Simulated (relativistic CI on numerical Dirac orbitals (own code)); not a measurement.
**Calculated levels, Fr⁴⁰⁺**

Computed by Dirac-Coulomb-Breit CI, separate exchange-only KLI orbitals for each configuration, a model potential for QED, unscaled Slater integrals (own radial code, finite nucleus).

CI space (outside the closed core [Ar] 3d10): 4s²4p⁶4d¹⁰4f, 4s²4p⁶4d⁹4f², 4s²4p⁶4d¹⁰5s, 4s²4p⁵4d¹⁰4f², 4s²4p⁶4d¹⁰5p, 4s4p⁶4d¹⁰4f², 4s²4p⁴4d¹⁰4f³, 4s²4p⁶4d¹⁰5d, 4s²4p⁶4d⁹4f5s, 4s²4p⁶4d⁸4f²5s, 4s²4p⁶4d¹⁰5f, 4s²4p⁶4d⁹5s², 4s²4p⁶4d⁹4f5p, 4p⁶4d¹⁰4f³, 4s²4p⁶4d⁹5s5p, 4s²4p⁶4d¹⁰5g. Levels of other configurations are missing.

The lowest level is 4s²4p⁶4d¹⁰4f ²F°5/2, with 100 % of that term; Hund's rules for 4s²4p⁶4d¹⁰4f give ²F° with J = 5/2, in agreement.

```tsv
No.	Configuration	Term	J	E (cm⁻¹)	%	Landé g	Lifetime (s)	jj configuration (%)
1	4s²4p⁶4d¹⁰4f	²F°	5/2	0	100	0.851		4f5/2 (100)
2	4s²4p⁶4d¹⁰4f	²F°	7/2	87383	100	1.138	1.30e-04	4f7/2 (100)
3	4s²4p⁶4d⁹4f²	⁴F	3/2	2080529	89	0.449	7.44e-09	4d5/2^5 4f5/2^2 (88)
4	4s²4p⁶4d⁹4f²	⁴F	5/2	2084275	46	0.917	4.36e-09	4d5/2^5 4f5/2^2 (94)
5	4s²4p⁶4d⁹4f²	⁴G	7/2	2108383	39	1.006	5.73e-09	4d5/2^5 4f5/2^2 (90)
6	4s²4p⁶4d⁹4f²	²K	13/2	2129084	44	0.970		4d5/2^5 4f5/2^2 (98)
7	4s²4p⁶4d⁹4f²	⁴H	9/2	2140370	35	0.994	1.95e-08	4d5/2^5 4f5/2^2 (93)
8	4s²4p⁶4d⁹4f²	⁴G	5/2	2144702	24	1.029	2.41e-09	4d5/2^5 4f5/2^2 (90)
9	4s²4p⁶4d⁹4f²	⁴I	11/2	2155585	33	0.971	6.19e-03	4d5/2^5 4f5/2^2 (97)
10	4s²4p⁶4d⁹4f²	⁴F	7/2	2165318	39	1.175	2.38e-09	4d5/2^5 4f5/2 4f7/2 (94)
11	4s²4p⁶4d⁹4f²	⁴D	3/2	2167360	44	1.096	6.57e-10	4d5/2^5 4f5/2^2 (83)
12	4s²4p⁶4d⁹4f²	⁴G	7/2	2175002	40	1.034	9.37e-09	4d5/2^5 4f5/2^2 (85)
13	4s²4p⁶4d⁹4f²	⁴F	9/2	2183800	51	1.219	1.76e-09	4d5/2^5 4f5/2 4f7/2 (85)
14	4s²4p⁶4d⁹4f²	⁴P	1/2	2185657	56	1.660	5.41e-05	4d5/2^5 4f5/2^2 (81)
15	4s²4p⁶4d⁹4f²	⁴F	5/2	2192040	39	0.947	1.11e-10	4d5/2^5 4f5/2 4f7/2 (87)
16	4s²4p⁶4d⁹4f²	⁴K	15/2	2193435	73	1.085	1.56e-04	4d5/2^5 4f5/2 4f7/2 (100)
17	4s²4p⁶4d⁹4f²	⁴H	9/2	2201528	28	1.015	3.84e-08	4d5/2^5 4f5/2^2 (87)
18	4s²4p⁶4d⁹4f²	⁴D	7/2	2207276	37	1.119	1.38e-09	4d5/2^5 4f5/2 4f7/2 (93)
19	4s²4p⁶4d⁹4f²	⁴H	11/2	2207409	47	1.166	1.21e-04	4d5/2^5 4f5/2 4f7/2 (95)
20	4s²4p⁶4d⁹4f²	⁴H	13/2	2218042	46	1.139	3.32e-04	4d5/2^5 4f5/2 4f7/2 (96)
21	4s²4p⁶4d⁹4f²	⁴D	5/2	2227269	32	1.087	1.33e-09	4d5/2^5 4f5/2 4f7/2 (91)
22	4s²4p⁶4d⁹4f²	⁴K	17/2	2227342	59	1.123	1.76e-03	4d5/2^5 4f5/2 4f7/2 (78)
23	4s²4p⁶4d⁹4f²	²H	9/2	2230660	46	0.994	7.91e-09	4d5/2^5 4f5/2 4f7/2 (95)
24	4s²4p⁶4d⁹4f²	⁴I	13/2	2240358	42	1.058	7.97e-05	4d5/2^5 4f5/2 4f7/2 (99)
25	4s²4p⁶4d⁹4f²	⁴G	9/2	2242319	43	1.103	3.60e-09	4d5/2^5 4f5/2 4f7/2 (90)
26	4s²4p⁶4d⁹4f²	²H	11/2	2242477	30	1.061	8.91e-05	4d5/2^5 4f5/2 4f7/2 (97)
27	4s²4p⁶4d⁹4f²	²D	3/2	2243426	66	0.963	3.00e-10	4d5/2^5 4f5/2 4f7/2 (88)
28	4s²4p⁶4d⁹4f²	²G	7/2	2247602	34	1.082	2.23e-10	4d5/2^5 4f5/2 4f7/2 (80)
29	4s²4p⁶4d⁹4f²	⁴D	1/2	2249601	41	0.869	6.55e-06	4d5/2^5 4f5/2 4f7/2 (93)
30	4s²4p⁶4d⁹4f²	⁴D	5/2	2261901	34	1.200	5.82e-11	4d5/2^5 4f5/2^2 (55)
```

Energies count from the lowest computed level; ° marks odd parity; lifetimes are radiative, by E1, M1, E2, M2, E3 decay to levels of this space only; some are left blank where a channel outside the calculation adds to the decay or the decay crosses a small, uncertain gap. Filled j subshells are mostly left out of the jj labels.

The mean weight of the leading LS term, summed over parents, in these 30 levels is 48 %, and that of the leading jj configuration (from the same eigenvectors) 90 %, so jj coupling describes them better and the LS labels are nominal.

At this charge energies of transitions that change n are usually good to better than 1 %, and those within a shell (Δn = 0) to a few per cent.

LS names give the leading component of a level, which can be under half, so a name can repeat, a term be missing and a line seem to break the LS rules.

Timing: the run behind this needed 1.9 s on one thread (processor not recorded).
